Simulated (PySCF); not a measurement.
Al(H)3(PH3) (AlH6P), SMILES P.[AlH3] (of its parts, which are bonded in the computed structure), neutral, multiplicity 1. Geometry optimised at PBE-D3(BJ)/def2-TZVP.

PySCF with TDA-B3LYP/def2-SVPD puts the lowest singlet excitations at 6.22, 6.22, 6.28, 6.34, 6.34, 6.62 eV.

**Question.** What are the lowest excitation roots from ADC(2)/aug-cc-pVDZ in PySCF? (The exact figures need the calculation; the answer reports its results.)

**Answer.** 7.03, 7.03, 7.68, 7.80, 7.80, 7.94 eV. S1 differs by 0.81 eV (second minus first; roots are paired by order, and the bases may differ).
